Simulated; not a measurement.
Fr IV, configuration [Hg] 6p4 (the NIST ground configuration). Method: scalar-relativistic Kohn-Sham, r2SCAN, spin-polarised, spherical densities, finite nucleus; open shells are filled with parallel spins first (spin-orbit coupling, left out, can overturn this in heavy ions); meta-GGA in the generalised Kohn-Sham scheme; Fermi nuclear charge, rms radius 5.6951 fm; computed with a radial shooting solver on a logarithmic mesh with Libxc functionals.

Unscreened Slater integrals over Kohn-Sham orbitals (cm^-1). They are taken over the spin-up orbitals.

| integral | value |
|---|---|
| F0(6p,6p) | 95588 |
| F2(6p,6p) | 52776 |
| F0(6p,6s) | 103320 |
| G1(6p,6s) | 65906 |
| F0(6p,5d) | 115950 |
| F2(6p,5d) | 39069 |
| G1(6p,5d) | 13026 |
| G3(6p,5d) | 11976 |
| F0(6s,6s) | 114460 |
| F0(6s,5d) | 134740 |
| G2(6s,5d) | 24997 |
| F0(5d,5d) | 191490 |
| F2(5d,5d) | 101240 |
| F4(5d,5d) | 68463 |

Derived for the open shells (J is the average intra-shell exchange parameter used in DFT+U). 6p: J = F2/5 = 10560 cm^-1.

The run behind this took 0.26 s of wall time on one thread (processor not recorded).
